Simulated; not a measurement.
Species: Zr III. Configuration: [Kr] 4d2. Method: Dirac Kohn-Sham, LDA (Slater exchange, VWN5 correlation), spin-unpolarised, spherical densities, point nucleus; open shells fill j = l - 1/2 first; computed with a radial shooting solver on a logarithmic mesh with Libxc functionals.

X-ray form factor f0, the Fourier transform of the density (f0(0) = 38):

sin(theta)/lambda (1/angstrom)  f0 (electrons)
0.05                                    37.455
0.1                                     35.967
0.15                                    33.880
0.2                                     31.555
0.25                                    29.254
0.3                                     27.126
0.4                                     23.578
0.5                                     20.865
0.6                                     18.672
0.8                                     14.983
1                                       11.887
1.25                                     9.030
1.5                                      7.263
2                                        5.564

Run time: the calculation behind this took 0.12 s on one thread (processor not recorded).
